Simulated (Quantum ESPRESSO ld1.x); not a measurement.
Species: Md38+. Configuration: [Kr] 4d10 4f14 5s2 5p1 (the NIST ground configuration). Calculated with ld1.x of Quantum ESPRESSO 7.5: Dirac Kohn-Sham, relativistic LDA (MacDonald-Vosko exchange, VWN5 correlation), spin-unpolarised, spherical densities, point nucleus; open shells fill j = l - 1/2 first.

Unscreened Slater integrals over Kohn-Sham orbitals (cm^-1). Large and small components are both included. Empty in this configuration: 5p3/2.

| integral | value |
|---|---|
| F0(5p1/2,5p1/2) | 377410 |
| F0(5p1/2,5s1/2) | 379780 |
| G1(5p1/2,5s1/2) | 260490 |
| F0(5p1/2,4f7/2) | 452330 |
| G4(5p1/2,4f7/2) | 49454 |
| F0(5p1/2,4f5/2) | 453910 |
| G2(5p1/2,4f5/2) | 52397 |
| F0(5p1/2,5p3/2) | 358060 |
| G2(5p1/2,5p3/2) | 175200 |
| F0(5s1/2,5s1/2) | 382290 |
| F0(5s1/2,4f7/2) | 456420 |
| G3(5s1/2,4f7/2) | 53170 |
| F0(5s1/2,4f5/2) | 457990 |
| G3(5s1/2,4f5/2) | 51879 |
| F0(5s1/2,5p3/2) | 360020 |
| G1(5s1/2,5p3/2) | 225580 |
| F0(4f7/2,4f7/2) | 683050 |
| F2(4f7/2,4f7/2) | 360100 |
| F4(4f7/2,4f7/2) | 234510 |
| F6(4f7/2,4f7/2) | 171410 |
| F0(4f7/2,4f5/2) | 688560 |
| F2(4f7/2,4f5/2) | 362200 |
| F4(4f7/2,4f5/2) | 235690 |
| G2(4f7/2,4f5/2) | 357590 |
| G4(4f7/2,4f5/2) | 232830 |
| G6(4f7/2,4f5/2) | 170170 |
| F0(4f7/2,5p3/2) | 418970 |
| F2(4f7/2,5p3/2) | 138810 |
| G2(4f7/2,5p3/2) | 39927 |
| G4(4f7/2,5p3/2) | 38481 |
| F0(4f5/2,4f5/2) | 694250 |
| F2(4f5/2,4f5/2) | 364540 |
| F4(4f5/2,4f5/2) | 237070 |
| F0(4f5/2,5p3/2) | 420300 |
| F2(4f5/2,5p3/2) | 137250 |
| G2(4f5/2,5p3/2) | 39155 |
| G4(4f5/2,5p3/2) | 37733 |
| F0(5p3/2,5p3/2) | 342660 |
| F2(5p3/2,5p3/2) | 182770 |

The run behind this took 0.78 s of wall time on one thread of Intel Xeon at 2.6 GHz. The host was shared with other jobs.
